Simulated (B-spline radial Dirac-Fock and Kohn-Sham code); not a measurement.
Compton profile of Cf⁷¹⁺

System: Cf⁷¹⁺, [Ar] 3d9.

Model: the impulse approximation on relativistic Hartree-Fock (Dirac-Fock) wave functions, averaged over the configuration. Program: a radial B-spline solver. pz is in atomic units of momentum; subshell profiles are per electron, for a selection of subshells; open shells are spread over both j values by their weights.

| pz | J total | J 1s1/2 | J 3p3/2 | J 3d3/2 | J 3d5/2 |
| --- | --- | --- | --- | --- | --- |
| 7.2 | 0.5579 | 0.00662 | 0.0298 | 0.0213 | 0.0220 |
| 10 | 0.4923 | 0.00655 | 0.0241 | 0.0207 | 0.0213 |
| 14 | 0.3852 | 0.00641 | 0.0139 | 0.0183 | 0.0186 |
| 19 | 0.2656 | 0.00618 | 0.00517 | 0.0134 | 0.0133 |
| 27 | 0.1448 | 0.00571 | 0.00169 | 0.00614 | 0.00570 |
| 37 | 0.07349 | 0.00501 | 0.00154 | 0.00186 | 0.00159 |
| 52 | 0.03138 | 0.00392 | 0.000796 | 0.000310 | 0.000237 |

Question: What is the peak value J(0), and which subshell contributes most to it?

Answer: J(0) = 0.6329. The 3p3/2 subshell gives the largest part, 21 %.

Mean momentum ⟨p⟩ by subshell (a.u.): 1s1/2 127, 2s1/2 45.0, 2p1/2 58.0, 2p3/2 44.7, 3s1/2 22.7, 3p1/2 26.9, 3p3/2 23.1, 3d3/2 27.5, 3d5/2 26.4.

Values without a named source are computed, but for edge energies of neutral atoms, which are taken from tables.
